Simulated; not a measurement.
Results of a calculation; reference values are marked as such.
The carbon ion C3+, configuration [He] 2s1.

Code: a radial shooting solver on a logarithmic mesh with Libxc functionals. Model: scalar-relativistic Kohn-Sham, PBE, spin-unpolarised, spherical densities, finite nucleus; Fermi nuclear charge, rms radius 2.4702 fm; without spin polarisation the odd electron is poorly described.

Energy parts (eV):
part                     energy
total                  -944.422
kinetic                 943.599
electron-nucleus      -2035.547
Hartree                 253.845
exchange-correlation   -106.318

Orbitals (lengths in bohr, moments of r in powers of bohr; <r^-3> diverges for s and p1/2):
orbital,occ.,eigenvalue (eV),<r^-3>,<1/r>,<r>
1s,2,-331.8836,-,5.666,0.2693
2s,1,-56.1059,-,1.135,1.282
2p,0,-48.1029,3.544,1.063,1.197

The highest occupied level is 2s at -56.106 eV. For comparison, the ionisation energy in NIST's Atomic Spectra Database is 64.494 eV (measured). In exact Kohn-Sham theory the highest level is minus the ionisation energy, but local and semilocal functionals leave it too shallow, through self-interaction and a potential that decays too fast; potentials with the right tail come closer. The electron density at the nucleus is 129.8 e/bohr^3 (large components only). The density falls to 0.001 e/bohr^3 at r = 2.46 bohr.

Timing: the run behind this took 0.03 s of wall time on one thread (processor not recorded).
